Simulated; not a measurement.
Results of a calculation; reference values are marked as such.
At LXVIII, 18 electrons, occupied as [Ar] (the NIST ground configuration). Code: a radial shooting solver on a logarithmic mesh with Libxc functionals. Model: scalar-relativistic Kohn-Sham, PBEsol, spin-polarised, spherical densities, finite nucleus; Fermi nuclear charge, rms radius 5.5391 fm.

Unscreened Slater integrals over Kohn-Sham orbitals (eV). They are taken over the spin-up orbitals.

| integral | value |
|---|---|
| F0(3p,3p) | 156.93 |
| F2(3p,3p) | 78.164 |
| F0(3p,3s) | 156.47 |
| G1(3p,3s) | 101.63 |
| F0(3p,2p) | 207.90 |
| F2(3p,2p) | 53.804 |
| G0(3p,2p) | 21.721 |
| G2(3p,2p) | 24.043 |
| F0(3p,2s) | 203.25 |
| G1(3p,2s) | 17.182 |
| F0(3s,3s) | 156.40 |
| F0(3s,2p) | 204.26 |
| G1(3s,2p) | 21.619 |
| F0(3s,2s) | 201.34 |
| G0(3s,2s) | 17.574 |
| F0(2p,2p) | 425.83 |
| F2(2p,2p) | 200.68 |
| F0(2p,2s) | 401.28 |
| G1(2p,2s) | 232.09 |
| F0(2s,2s) | 386.26 |

Timing: the run behind this took 0.12 s on one thread (processor not recorded).
